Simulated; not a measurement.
**Nudged elastic band run: BClFH$_{3}$O**

Input file:

```yaml
crystal:
  periodic: [false, false, false]
  atoms:
    - { symbol: B, position_ang: [0.05418, -0.080521, 0.148868] }
    - { symbol: Cl, position_ang: [-0.068938, 0.532935, 1.895108] }
    - { symbol: H, position_ang: [1.074283, 0.217499, -0.43904] }
    - { symbol: F, position_ang: [-1.125307, -0.025149, -0.543935] }
    - { symbol: O, position_ang: [0.185336, -1.770647, 0.448242] }
    - { symbol: H, position_ang: [-0.656347, -2.127215, 0.086872] }
    - { symbol: H, position_ang: [0.073692, -1.776501, 1.429585] }
basis:
  gaussian: { orbitals: def2-SVP }
hamiltonian:
  xc: pbe
  dispersion: d4
neb:
  order_check: false
  images: 5
  f_tol: 0.05
  max_iterations: 60
  optimiser: lbfgs
  climbing: true
  final_atoms:
    - { symbol: B, position_ang: [-0.1234643, -0.37325464, -0.61683639] }
    - { symbol: Cl, position_ang: [0.69264347, -0.42165631, 3.26405259] }
    - { symbol: H, position_ang: [0.50986593, 0.62894188, -0.37797617] }
    - { symbol: F, position_ang: [-0.64062026, -0.5912496, -1.82956492] }
    - { symbol: O, position_ang: [-0.31271072, -1.29538196, 0.36971947] }
    - { symbol: H, position_ang: [-0.83956001, -2.06821265, 0.0848754] }
    - { symbol: H, position_ang: [0.25074489, -0.90878572, 2.13143002] }
  initial_path:
    images:
      - { positions_ang: [[0.05418, -0.080521, 0.148868], [-0.068938, 0.532935, 1.895108], [1.074283, 0.217499, -0.43904], [-1.125307, -0.025149, -0.543935], [0.185336, -1.770647, 0.448242], [-0.656347, -2.127215, 0.086872], [0.073692, -1.776501, 1.429585]] }
      - { positions_ang: [[0.03689083, -0.05439758, 0.09817932], [-0.04672267, 0.35800265, 1.9989964], [1.06087131, 0.14268722, -0.49137129], [-1.13000724, -0.01776186, -0.58448384], [0.1467247, -1.72075122, 0.48005648], [-0.59651831, -2.15392734, 0.03427102], [0.06566038, -1.58345089, 1.49005191]] }
      - { positions_ang: [[0.01960166, -0.02827415, 0.04749063], [-0.02450733, 0.18307031, 2.1028848], [1.04745962, 0.06787545, -0.54370259], [-1.13470748, -0.01037471, -0.62503268], [0.1081134, -1.67085544, 0.51187096], [-0.53668962, -2.18063968, -0.01832995], [0.05762875, -1.39040077, 1.55051882]] }
      - { positions_ang: [[0.00231249, -0.00215073, -0.00319805], [-0.002292, 0.00813796, 2.2067732], [1.03404793, -0.00693633, -0.59603388], [-1.13940773, -0.00298757, -0.66558152], [0.0695021, -1.62095965, 0.54368544], [-0.47686092, -2.20735202, -0.07093093], [0.04959713, -1.19735066, 1.61098574]] }
      - { positions_ang: [[-0.03961311, -0.12585203, -0.20774416], [0.22935316, -0.1351268, 2.55919967], [0.8593206, 0.20502307, -0.52334798], [-0.97314524, -0.19907491, -1.05357599], [-0.05790217, -1.51243376, 0.48569678], [-0.59776062, -2.16097223, -0.01899549], [0.11664638, -1.10116235, 1.78446716]] }
      - { positions_ang: [[-0.0815387, -0.24955334, -0.41229028], [0.46099831, -0.27839155, 2.91162613], [0.68459326, 0.41698247, -0.45066207], [-0.80688275, -0.39516225, -1.44157045], [-0.18530645, -1.40390786, 0.42770813], [-0.71866032, -2.11459244, 0.03293996], [0.18369564, -1.00497403, 1.95794859]] }
      - { positions_ang: [[-0.1234643, -0.37325464, -0.61683639], [0.69264347, -0.42165631, 3.26405259], [0.50986593, 0.62894188, -0.37797617], [-0.64062026, -0.5912496, -1.82956492], [-0.31271072, -1.29538196, 0.36971947], [-0.83956001, -2.06821265, 0.0848754], [0.25074489, -0.90878572, 2.13143002]] }
```

Command:

```bash
$ dft run input.yaml --threads 1 --pin off --max-ram 2048MiB --backend cpu --events-out ev --progress --plain --runs-dir out
```

Output, in part (warnings, iteration lines):

```
NEB end point (image 0): max|allowed force component| = 2.039e-2 eV/Å (the criterion of neb.relax_end_points is 1.000e-2)
NEB end point (image 6): max|allowed force component| = 1.789e-2 eV/Å (the criterion of neb.relax_end_points is 1.000e-2)
NEB iter   1: max|band force component| = 7.740e0 eV/Å  barrier→ = 2.4818 eV  barrier← = 2.6473 eV  Δτ_max = 0.1353 Å  (175 SCF iters)
NEB iter   2: max|band force component| = 4.270e0 eV/Å  barrier→ = 1.4297 eV  barrier← = 1.5951 eV  Δτ_max = 0.0722 Å  (148 SCF iters)
NEB iter   3: max|band force component| = 2.854e0 eV/Å  barrier→ = 1.0539 eV  barrier← = 1.2193 eV  Δτ_max = 0.1417 Å  (133 SCF iters)
NEB iter   4: max|band force component| = 2.863e0 eV/Å  barrier→ = 0.9638 eV  barrier← = 1.1292 eV  Δτ_max = 0.0506 Å  (142 SCF iters)
NEB iter   5: max|band force component| = 1.105e0 eV/Å  barrier→ = 0.7960 eV  barrier← = 0.9614 eV  Δτ_max = 0.0467 Å  (136 SCF iters)
NEB iter   6: max|band force component| = 1.776e0 eV/Å  barrier→ = 0.7234 eV  barrier← = 0.8888 eV  Δτ_max = 0.0254 Å  (133 SCF iters)
NEB iter   7: max|band force component| = 9.615e-1 eV/Å  barrier→ = 0.6470 eV  barrier← = 0.8125 eV  Δτ_max = 0.0927 Å  (130 SCF iters)
NEB iter   8: max|band force component| = 2.181e0 eV/Å  barrier→ = 0.5191 eV  barrier← = 0.6845 eV  Δτ_max = 0.0420 Å  (137 SCF iters)
NEB iter   9: max|band force component| = 6.801e-1 eV/Å  barrier→ = 0.5179 eV  barrier← = 0.6833 eV  Δτ_max = 0.0223 Å  (135 SCF iters)
NEB iter  10: max|band force component| = 1.078e0 eV/Å  barrier→ = 0.5221 eV  barrier← = 0.6875 eV  Δτ_max = 0.0154 Å  (134 SCF iters)
NEB iter  11: max|band force component| = 7.084e-1 eV/Å  barrier→ = 0.5246 eV  barrier← = 0.6901 eV  Δτ_max = 0.0740 Å  (130 SCF iters)
NEB iter  12: max|band force component| = 1.513e0 eV/Å  barrier→ = 0.5354 eV  barrier← = 0.7009 eV  Δτ_max = 0.0289 Å  (132 SCF iters)
NEB iter  13: max|band force component| = 5.384e-1 eV/Å  barrier→ = 0.5351 eV  barrier← = 0.7005 eV  Δτ_max = 0.0134 Å  (129 SCF iters)
NEB iter  14: max|band force component| = 7.050e-1 eV/Å  barrier→ = 0.5348 eV  barrier← = 0.7002 eV  Δτ_max = 0.0101 Å  (135 SCF iters)
NEB iter  15: max|band force component| = 5.285e-1 eV/Å  barrier→ = 0.5343 eV  barrier← = 0.6997 eV  Δτ_max = 0.0642 Å  (124 SCF iters)
NEB iter  16: max|band force component| = 1.417e0 eV/Å  barrier→ = 0.5186 eV  barrier← = 0.6841 eV  Δτ_max = 0.0247 Å  (135 SCF iters)
NEB iter  17: max|band force component| = 3.879e-1 eV/Å  barrier→ = 0.5147 eV  barrier← = 0.6801 eV  CI = image 2  Δτ_max = 0.0062 Å  (130 SCF iters)
NEB iter  18: max|band force component| = 3.522e-1 eV/Å  barrier→ = 0.5134 eV  barrier← = 0.6788 eV  CI = image 2  Δτ_max = 0.0464 Å  (118 SCF iters)
NEB iter  19: max|band force component| = 8.139e-1 eV/Å  barrier→ = 0.5069 eV  barrier← = 0.6723 eV  CI = image 2  Δτ_max = 0.0126 Å  (132 SCF iters)
NEB iter  20: max|band force component| = 3.038e-1 eV/Å  barrier→ = 0.5063 eV  barrier← = 0.6717 eV  CI = image 2  Δτ_max = 0.0028 Å  (121 SCF iters)
NEB iter  21: max|band force component| = 1.649e-1 eV/Å  barrier→ = 0.5061 eV  barrier← = 0.6715 eV  CI = image 2  Δτ_max = 0.0072 Å  (110 SCF iters)
NEB iter  22: max|band force component| = 2.433e-1 eV/Å  barrier→ = 0.5053 eV  barrier← = 0.6707 eV  CI = image 2  Δτ_max = 0.0048 Å  (132 SCF iters)
NEB iter  23: max|band force component| = 1.411e-1 eV/Å  barrier→ = 0.5050 eV  barrier← = 0.6704 eV  CI = image 2  Δτ_max = 0.0028 Å  (110 SCF iters)
NEB iter  24: max|band force component| = 2.001e-1 eV/Å  barrier→ = 0.5046 eV  barrier← = 0.6700 eV  CI = image 2  Δτ_max = 0.0034 Å  (104 SCF iters)
NEB iter  25: max|band force component| = 1.165e-1 eV/Å  barrier→ = 0.5043 eV  barrier← = 0.6697 eV  CI = image 2  Δτ_max = 0.0033 Å  (107 SCF iters)
NEB iter  26: max|band force component| = 2.142e-1 eV/Å  barrier→ = 0.5038 eV  barrier← = 0.6692 eV  CI = image 2  Δτ_max = 0.0041 Å  (106 SCF iters)
NEB iter  27: max|band force component| = 1.199e-1 eV/Å  barrier→ = 0.5035 eV  barrier← = 0.6689 eV  CI = image 2  Δτ_max = 0.0022 Å  (103 SCF iters)
NEB iter  28: max|band force component| = 1.662e-1 eV/Å  barrier→ = 0.5031 eV  barrier← = 0.6685 eV  CI = image 2  Δτ_max = 0.0028 Å  (101 SCF iters)
NEB iter  29: max|band force component| = 9.403e-2 eV/Å  barrier→ = 0.5029 eV  barrier← = 0.6683 eV  CI = image 2  Δτ_max = 0.0029 Å  (104 SCF iters)
NEB iter  30: max|band force component| = 1.876e-1 eV/Å  barrier→ = 0.5024 eV  barrier← = 0.6678 eV  CI = image 2  Δτ_max = 0.0036 Å  (102 SCF iters)
NEB iter  31: max|band force component| = 1.057e-1 eV/Å  barrier→ = 0.5021 eV  barrier← = 0.6675 eV  CI = image 2  Δτ_max = 0.0018 Å  (103 SCF iters)
NEB iter  32: max|band force component| = 1.439e-1 eV/Å  barrier→ = 0.5018 eV  barrier← = 0.6672 eV  CI = image 2  Δτ_max = 0.0025 Å  (95 SCF iters)
NEB iter  33: max|band force component| = 7.842e-2 eV/Å  barrier→ = 0.5015 eV  barrier← = 0.6670 eV  CI = image 2  Δτ_max = 0.0026 Å  (102 SCF iters)
NEB iter  34: max|band force component| = 1.701e-1 eV/Å  barrier→ = 0.5011 eV  barrier← = 0.6665 eV  CI = image 2  Δτ_max = 0.0032 Å  (102 SCF iters)
NEB iter  35: max|band force component| = 9.589e-2 eV/Å  barrier→ = 0.5008 eV  barrier← = 0.6663 eV  CI = image 2  Δτ_max = 0.0016 Å  (101 SCF iters)
NEB iter  36: max|band force component| = 1.279e-1 eV/Å  barrier→ = 0.5006 eV  barrier← = 0.6660 eV  CI = image 2  Δτ_max = 0.0022 Å  (93 SCF iters)
NEB iter  37: max|band force component| = 7.022e-2 eV/Å  barrier→ = 0.5003 eV  barrier← = 0.6658 eV  CI = image 2  Δτ_max = 0.0024 Å  (100 SCF iters)
NEB iter  38: max|band force component| = 1.573e-1 eV/Å  barrier→ = 0.4999 eV  barrier← = 0.6654 eV  CI = image 2  Δτ_max = 0.0030 Å  (102 SCF iters)
NEB iter  39: max|band force component| = 8.859e-2 eV/Å  barrier→ = 0.4997 eV  barrier← = 0.6652 eV  CI = image 2  Δτ_max = 0.0014 Å  (101 SCF iters)
NEB iter  40: max|band force component| = 1.154e-1 eV/Å  barrier→ = 0.4995 eV  barrier← = 0.6649 eV  CI = image 2  Δτ_max = 0.0020 Å  (92 SCF iters)
NEB iter  41: max|band force component| = 6.592e-2 eV/Å  barrier→ = 0.4993 eV  barrier← = 0.6647 eV  CI = image 2  Δτ_max = 0.0024 Å  (95 SCF iters)
NEB iter  42: max|band force component| = 1.469e-1 eV/Å  barrier→ = 0.4989 eV  barrier← = 0.6643 eV  CI = image 2  Δτ_max = 0.0028 Å  (101 SCF iters)
NEB iter  43: max|band force component| = 8.263e-2 eV/Å  barrier→ = 0.4987 eV  barrier← = 0.6642 eV  CI = image 2  Δτ_max = 0.0013 Å  (101 SCF iters)
NEB iter  44: max|band force component| = 1.050e-1 eV/Å  barrier→ = 0.4985 eV  barrier← = 0.6640 eV  CI = image 2  Δτ_max = 0.0018 Å  (91 SCF iters)
NEB iter  45: max|band force component| = 6.179e-2 eV/Å  barrier→ = 0.4984 eV  barrier← = 0.6638 eV  CI = image 2  Δτ_max = 0.0023 Å  (95 SCF iters)
NEB iter  46: max|band force component| = 1.379e-1 eV/Å  barrier→ = 0.4980 eV  barrier← = 0.6635 eV  CI = image 2  Δτ_max = 0.0027 Å  (102 SCF iters)
NEB iter  47: max|band force component| = 7.748e-2 eV/Å  barrier→ = 0.4979 eV  barrier← = 0.6633 eV  CI = image 2  Δτ_max = 0.0012 Å  (101 SCF iters)
NEB iter  48: max|band force component| = 9.607e-2 eV/Å  barrier→ = 0.4977 eV  barrier← = 0.6632 eV  CI = image 2  Δτ_max = 0.0017 Å  (91 SCF iters)
NEB iter  49: max|band force component| = 5.783e-2 eV/Å  barrier→ = 0.4976 eV  barrier← = 0.6630 eV  CI = image 2  Δτ_max = 0.0022 Å  (94 SCF iters)
NEB iter  50: max|band force component| = 1.296e-1 eV/Å  barrier→ = 0.4973 eV  barrier← = 0.6627 eV  CI = image 2  Δτ_max = 0.0025 Å  (101 SCF iters)
NEB iter  51: max|band force component| = 7.285e-2 eV/Å  barrier→ = 0.4972 eV  barrier← = 0.6626 eV  CI = image 2  Δτ_max = 0.0011 Å  (101 SCF iters)
NEB iter  52: max|band force component| = 8.822e-2 eV/Å  barrier→ = 0.4970 eV  barrier← = 0.6624 eV  CI = image 2  Δτ_max = 0.0015 Å  (90 SCF iters)
NEB iter  53: max|band force component| = 5.407e-2 eV/Å  barrier→ = 0.4969 eV  barrier← = 0.6623 eV  CI = image 2  Δτ_max = 0.0021 Å  (94 SCF iters)
NEB iter  54: max|band force component| = 1.220e-1 eV/Å  barrier→ = 0.4966 eV  barrier← = 0.6620 eV  CI = image 2  Δτ_max = 0.0024 Å  (101 SCF iters)
NEB iter  55: max|band force component| = 6.860e-2 eV/Å  barrier→ = 0.4965 eV  barrier← = 0.6619 eV  CI = image 2  Δτ_max = 0.0010 Å  (102 SCF iters)
NEB iter  56: max|band force component| = 8.124e-2 eV/Å  barrier→ = 0.4964 eV  barrier← = 0.6618 eV  CI = image 2  Δτ_max = 0.0014 Å  (89 SCF iters)
NEB iter  57: max|band force component| = 5.050e-2 eV/Å  barrier→ = 0.4963 eV  barrier← = 0.6617 eV  CI = image 2  Δτ_max = 0.0020 Å  (94 SCF iters)
NEB iter  58: max|band force component| = 1.148e-1 eV/Å  barrier→ = 0.4960 eV  barrier← = 0.6615 eV  CI = image 2  Δτ_max = 0.0023 Å  (101 SCF iters)
NEB iter  59: max|band force component| = 6.465e-2 eV/Å  barrier→ = 0.4959 eV  barrier← = 0.6614 eV  CI = image 2  Δτ_max = 0.0009 Å  (100 SCF iters)
NEB iter  60: max|band force component| = 7.500e-2 eV/Å  barrier→ = 0.4958 eV  barrier← = 0.6613 eV  CI = image 2  Δτ_max = 0.0013 Å  (89 SCF iters)
Error: NEB band did not converge after 60 iterations: max|band force component| = 7.50e-2 eV/Å (threshold 5.0e-2); raise `neb.max_iterations` in a new run, which can start from the last band evaluated (`neb.initial_path`, with `crystal.atoms` and `neb.final_atoms` set to its first and last images), …
```

It did not converge within its limit. The band didn't meet its force threshold, so its energies are provisional: the largest band force was still 0.07 eV/Å, and over the last iterations the top stayed at 0.50 eV. The orbitals stay closed-shell, which can raise the energy where a bond breaks towards radicals; this wasn't checked here.

Final band (atoms are numbered from 1 in the order of the input):

```json
{"image": "0", "path coordinate (Å)": "0.00", "energy (eV)": "0.00", "B1–Cl2 (Å)": "1.85", "O5–H7 (Å)": "0.99", "Cl2–H7 (Å)": "2.36"}
{"image": "1", "path coordinate (Å)": "0.40", "energy (eV)": "0.15", "B1–Cl2 (Å)": "1.97", "O5–H7 (Å)": "1.03", "Cl2–H7 (Å)": "1.90"}
{"image": "2", "path coordinate (Å)": "0.80", "energy (eV)": "0.50", "B1–Cl2 (Å)": "2.23", "O5–H7 (Å)": "1.27", "Cl2–H7 (Å)": "1.53"}
{"image": "3", "path coordinate (Å)": "1.52", "energy (eV)": "-0.07", "B1–Cl2 (Å)": "2.92", "O5–H7 (Å)": "1.90", "Cl2–H7 (Å)": "1.31"}
{"image": "4", "path coordinate (Å)": "2.24", "energy (eV)": "-0.15", "B1–Cl2 (Å)": "3.40", "O5–H7 (Å)": "1.95", "Cl2–H7 (Å)": "1.31"}
{"image": "5", "path coordinate (Å)": "2.97", "energy (eV)": "-0.16", "B1–Cl2 (Å)": "3.69", "O5–H7 (Å)": "1.87", "Cl2–H7 (Å)": "1.31"}
{"image": "6", "path coordinate (Å)": "3.69", "energy (eV)": "-0.17", "B1–Cl2 (Å)": "3.97", "O5–H7 (Å)": "1.89", "Cl2–H7 (Å)": "1.31"}
```

The run took 7 min on 1 thread of Arm Neoverse V2 (shared host), peak memory 0.11 GiB.
